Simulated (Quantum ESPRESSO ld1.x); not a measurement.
Input (ld1.x (Quantum ESPRESSO 7.5)):

```
 &input
    atom='Cf',
    iswitch=1,
    rel=1,
    dft='REVPBE',
    config='[Kr] 4d10 4f14 5s0 5p0',
    verbosity='high',
    prefix='ld1',
    max_out_wfc=37,
    file_charge='ld1.rho',
 /
```

Command: `OMP_NUM_THREADS=1 ld1.x < ld1.in > ld1.out`

It prints (banner and zero overlaps left out):

```
     Program LD1 v.7.5 starts

     --------------------------- All-electron run ----------------------------

     scalar relativistic calculation

     atomic number is 98.00
     dft =REVPBE   lsd =0 sic =0 latt =0  beta=0.20 tr2=1.0E-14
     Exchange-correlation= REVPBE
                           (   1   4   4   4   0   0   0)
     mesh =2149 r(mesh) =  99.38811 a.u. xmin = -8.00 dx = 0.00800
     1 Ry =  13.60569312 eV, c = 137.03599908

     n l     nl                  e(Ry)          e(Ha)          e(eV)
     1 0     1S 1( 2.00)  -10080.713446976   -5040.356723488-137155.0936204
     2 0     2S 1( 2.00)   -2008.435307115   -1004.217653557 -27326.1544460
     2 1     2P 1( 6.00)   -1643.484838010    -821.742419005 -22360.7503583
     3 0     3S 1( 2.00)    -585.171001916    -292.585500958  -7961.6570765
     3 1     3P 1( 6.00)    -485.304834631    -242.652417315  -6602.9086511
     4 0     4S 1( 2.00)    -218.993022433    -109.496511217  -2979.5518593
     4 1     4P 1( 6.00)    -185.970709264     -92.985354632  -2530.2604001
     3 2     3D 1(10.00)    -408.136676873    -204.068338436  -5552.9823778
     4 2     4D 1(10.00)    -156.214594214     -78.107297107  -2125.4078302
     4 3     4F 1(14.00)    -126.186310818     -63.093155409  -1716.8522213
     5 0     5S 1( 0.00)    -109.895957093     -54.947978547  -1495.2106677
     5 1     5P 1( 0.00)     -97.239799262     -48.619899631  -1323.0148681

     final scf error:  6.0E-16 reached in  25 iterations

     Etot =  -64425.679710 Ry,  -32212.839855 Ha, -876556.027375 eV

     Ekin =   78517.047515 Ry,   39258.523758 Ha, 1068278.853413 eV
     Encl = -159616.513940 Ry,  -79808.256970 Ha,-2171693.306032 eV
     Eh   =   17634.436846 Ry,    8817.218423 Ha,  239928.736128 eV
     Exc  =    -960.650131 Ry,    -480.325066 Ha,  -13070.310885 eV
```

Run on one thread of a shared host, so times are rough (Intel(R) Xeon(R) Processor @ 2.60GHz): 0.7 s of CPU time, 0.79 s wall, 25 iterations on 2149 mesh points.
